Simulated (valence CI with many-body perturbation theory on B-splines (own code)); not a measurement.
# At14+ in brief

Method: relativistic CI+MBPT: three valence electrons over a frozen Dirac-Fock core [Xe] 4f14, a basis of 9 s, 9 p, 10 d, 8 f, 5 g, 3 h, 1 i functions for each j, with the one-electron correlation potential Σ1, the two-electron term Σ2, the three-electron term Σ3, Breit, model QED; selected CI, second order for the rest (own B-spline code, finite nucleus).

No measured levels were compared; by estimate terms of the open shell hold to 2 to 4 % of their energy, and close levels can change places. The list stops below the first excitations out of the core. Only levels of the ground parity were solved; by the run's estimate the other parity begins above the list, which can be wrong where configurations are misplaced.

Levels are named by their leading jj configuration (3d3/2^4 stands for four electrons in 3d with j = 3/2), which in mixed levels can hold well under half, so a name can repeat and another be missing.

Rates and lifetimes use the calculated energies. Strong lines usually hold to 10 to 20 %, long lifetimes can be off by a factor of two.

Q: What is the ground level?

A: (5d3/2^3) J=3/2, composition 60 % 5d3 4F + 30 % 5d3 2D + 7 % 5d3 2P, g = 0.628.

Q: Name the longest-lived excited levels whose lifetime is computed, and their main decay.

A: (5d3/2^2 5d5/2) J=9/2 at 47124 cm⁻¹ lives 5.46 s, mostly by M1 to (5d3/2^2 5d5/2) J=7/2.

Q: How well does LS coupling describe the low levels?

A: Among the lowest 19 levels the leading LS term, summed over configurations, holds 61 % on average. For single configurations the figures are 61 % in LS and 88 % in jj coupling. Terms mix most in the J = 3/2 level at 89370 cm⁻¹, where the leading one holds 41 %.

Q: What is the ionisation energy?

A: 287.8 eV; NIST lists 287 ± 3 eV (theoretical).

Run time: the run behind this took 1.7 min of wall time on one thread of Intel Xeon Platinum 8488C (Sapphire Rapids). The host was shared, so the time is rough.
